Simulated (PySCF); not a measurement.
Cartesian coordinates in Å; atom numbers follow the order of the lines, from 1:
```xyz
14

Zr    0.0726    0.0627   -1.3578
C     0.4089   -1.0955    0.8745
F     0.9273   -2.3078    0.8962
C     1.1508    0.1035    0.9066
C     0.2071    1.1633    0.8459
C    -1.0895    0.6041    0.7575
C    -0.9681   -0.8094    0.7556
H     2.2335    0.1856    0.9748
H     0.4438    2.2270    0.8487
H    -2.0209    1.1630    0.6780
H    -1.7673   -1.5449    0.6885
Cl    2.2940    0.0574   -2.1332
Cl   -0.9466    1.9407   -2.3348
Cl   -0.9652   -1.7936   -2.3574
```

Geometry: PBE0-D3(BJ)/def2-SVP; GIAO shifts from PySCF 2.14.0 with density-fitted response routines, gas phase, scalar relativity only through the core potential, averaged over equivalent atoms.

At PBE0/pcSseg-1 (def2-TZVP on Zr) (234 basis functions, 3.1 min wall time on 1 thread of an Intel Xeon, shared host):
| atoms | δ (ppm) |
| --- | --- |
| C2 | 159.5 |
| C5/C6 | 112.6 |
| C4/C7 | 106.9 |
| F3 | -128.0 |
| H8/H11 | 6.41 |
| H9/H10 | 6.19 |
| Cl12/Cl13/Cl14 | 469.6 |

Referencing at the same level of theory: TMS for 13C (σref 184.41), 1H (σref 31.27); CFCl3 for 19F (σref 177.25); 35Cl (σref 943.27) vs HCl.

What do these become at KT2/pcSseg-1 (def2-TZVP on Zr)?

Results:


```csv
atoms,δ at KT2/pcSseg-1 (def2-TZVP on Zr),change
C2,152.3,-7.2
C5/C6,103.8,-8.8
C4/C7,98.5,-8.4
F3,-150.0,-22.0
H8/H11,6.19,-0.22
H9/H10,5.99,-0.20
Cl12/Cl13/Cl14,503.5,+33.9
```

References, each an isolated molecule treated in the same way: TMS for 13C (183.22 ppm) and 1H (31.18 ppm); CFCl3 for 19F (138.57 ppm); HCl for 35Cl (942.74 ppm).

The largest change is at Cl12/Cl13/Cl14 (chlorine bonded to Zr). Cost: 234 basis functions, 3.7 min wall time on 1 thread of an Intel Xeon, shared host. The order of the carbon signals is the same at both levels.

Zr is described by an effective core potential, so it has no shielding of its own here; spin–orbit effects on the atoms bonded to it, which can be large, are absent, and the values of these neighbours are rough. The averaged Cl atoms aren't alike in the static structure (σ from 446 to 490 ppm); the average presumes fast exchange among these sites. Unscaled 19F shifts against computed CFCl3 carry errors that often reach 10 to 50 ppm.
